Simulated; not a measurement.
The same path of F4Si + H (6 atoms, charge 0, multiplicity 2) was run twice with different band settings. Lost on the way: Si1–F2. Made: F2–H6.

All numbers below come from an electronic-structure code, UKS B3LYP-D4/cc-pVDZ.

Relaxed end points:

```xyz
6
Properties=species:S:1:pos:R:3
Si 0.011 0.000 -0.179
F 0.064 0.000 1.433
F 1.513 0.000 -0.766
F -0.767 1.316 -0.691
F -0.767 -1.316 -0.691
H -0.052 0.000 4.206
```

```xyz
6
Properties=species:S:1:pos:R:3
Si -0.003 0.000 -0.286
F 0.008 0.000 2.680
F 1.517 0.000 -0.906
F -0.768 1.319 -0.893
F -0.768 -1.319 -0.893
H 0.016 0.000 3.610
```

Common settings: movable images 9; climbing image yes; spring 5.0 eV/Å²; optimiser quadratic models (default); start path through a guess of the saddle point; iteration limit 60; end points relaxed.

| run | force threshold |
| --- | --- |
| 1 | 0.05 eV/Å |
| 2 | 0.2 eV/Å |

**Question.** What does each run give, and how far can it be trusted?

**Answer.** Run 1: converged after 9 iterations, highest image 1.543 eV above the first end. A vibrational analysis at the climbing image gives 3 clearly imaginary modes (1249i, 73i, 73i cm⁻¹): a point of higher order. A lower path may pass nearby, or the ends, which weren't checked, may share the extra mode.
Run 2: converged after 9 iterations, highest image 1.543 eV above the first end. The threshold of 0.2 eV/Å is loose, so the images may lie well off the minimum-energy path. Another band between the same ends (9 images) ends at a top of the same energy, where a vibrational analysis finds 3 clearly imaginary modes.

Wall times: B3LYP-D4/cc-pVDZ relaxation (2 runs, 6 atoms), 5.9 to 14 s each; B3LYP-D4/cc-pVDZ vibrational analysis, 18 s; B3LYP-D4/cc-pVDZ path search (2 runs, 6 atoms), 1.8 to 1.9 min each. They ran on 2 threads of Intel Xeon 6975P-C (Granite Rapids). Each time covers all that its run computed. The hosts were shared, so the times are rough. The program was a development build.
